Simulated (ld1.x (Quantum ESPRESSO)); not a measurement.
## PBE ultrasoft dataset for bromine (Br), scalar-relativistic all-electron reference.

* Element: bromine
* Generator: ld1.x (Quantum ESPRESSO) 7.5
* Type: ultrasoft
* Functional: PBE
* Relativity: scalar-relativistic
* Frozen core: [Ar]
* Valence charge: 17
* Reference configuration: 3d10 4s2 4p5
* Partial waves: 4s (bound): rcut 1.30, rcutus 1.50 bohr; 4s channel at 0.7 Ry: rcut 1.30, rcutus 1.50 bohr; 4p (bound): rcut 1.55, rcutus 1.65 bohr; 4p channel at 0.6 Ry: rcut 1.55, rcutus 1.65 bohr; 3d (bound): rcut 0.85, rcutus 0.95 bohr; 3d channel at -4.25 Ry: rcut 0.85, rcutus 0.95 bohr; 4f channel at -0.15 Ry: rcut 1.50, rcutus 1.75 bohr
* Local potential: all-electron potential smoothed inside 1.35 bohr (lloc = -2)
* Core correction: Bessel-smoothed model core inside 0.80 bohr
* Augmentation charge: PSQ, radius 0.70 bohr

All-electron outer shells of the reference configuration (PBE, scalar-relativistic, ld1.x):

```tsv
shell	level (eV)	outermost node (bohr)	outermost maximum (bohr)
3s	-238.08	0.23	0.48
3p	-173.49	0.21	0.48
3d	-66.72	–	0.43
4s	-20.13	0.67	1.41
4p	-7.86	0.70	1.66
```

Q: Is a potential produced?

A: No. ld1.x (Quantum ESPRESSO) 7.5 stopped with "compute_chi: chi too large beyond r_c": the function χ = (ε − T − V_loc)φ does not vanish beyond the cutoff radius.

Timing: the run behind this lasted 0.1 s of wall time on one thread (processor not recorded).
